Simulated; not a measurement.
Program: an electronic-structure code. Geometries: PBE0-D4/def2-TZVP. ΔE: electronic, gas phase. CBS: MP2 limit from def2 TZ/QZ plus the TZ coupled-cluster correction, frozen cores. This one scheme is used for every species. DFT in def2-TZVPP. B3LYP here is the variant with VWN-RPA as its local correlation; programs differ in this. Elements past krypton have def2 core potentials. For Sn outer-core shells are correlated without core-valence functions, which leaves a few kJ/mol of doubt a bond. Each species was taken in one conformer, which may not be the lowest.

`C[O][SnH]([Cl])[S]C` → `C[O][Sn][Cl]` + CH₃SH  (stannylene formation by 1,1-elimination)

| level | ΔE (kcal/mol) | difference from CCSD(T)/CBS |
| --- | --- | --- |
| PBE-D4 | 0.0 | -4.4 |
| r2SCAN-D4 | 3.2 | -1.2 |
| PBE0-D4 | 3.8 | -0.6 |
| B3LYP-D4 | -2.1 | -6.5 |
| ωB97X-V | 4.8 | 0.4 |
| ωB97M-V | 2.7 | -1.7 |
| r2SCAN | 2.3 | -2.1 |
| B3LYP | -6.8 | -11.2 |
| HF/def2-TZVPP | 0.2 | -4.2 |
| MP2/def2-TZVPP | 3.6 | -0.8 |
| CCSD/def2-TZVPP | 2.8 | -1.6 |
| CCSD(T)/def2-TZVPP | 3.9 | -0.5 |
| MP2/def2-QZVPP | 3.9 | -0.5 |
| SCS-MP2/def2-QZVPP | 2.0 | -2.4 |
| HF/CBS(def2) | 0.1 | -4.3 |
| MP2/CBS(def2) | 4.2 | -0.2 |
| CCSD(T)/CBS | 4.4 | 0 |

Largest T1 diagnostic among the species: 0.017.

From PBE to PBE0 (25 % exact exchange), in def2-TZVPP and without D4, ΔE moves by +4.1 kcal/mol. The D4 term adds +4.7 kcal/mol with B3LYP and +2.7 kcal/mol with PBE0; it sums over pairs of atoms, weighted by their polarisabilities, and B3LYP, whose exchange is more repulsive, gets the larger term.

CCSD(T)/CBS has its own doubt, a few kJ/mol and more with outer-core shells, so smaller differences from it don't rank the levels.

Wall times of runs on species here (6 to 13 atoms): PBE-D4/def2-TZVPP single point (3 runs), 0.4 to 3.5 s each on 2 to 4 threads, plus one NVIDIA H100 GPU for one of the runs; PBE0-D4/def2-TZVP vibrational analysis (2 runs), 7.5 to 77 s each on 4 threads. They ran on various AMD EPYC and Intel Xeon processors. The hosts and some GPUs were shared, and the program was a development build.
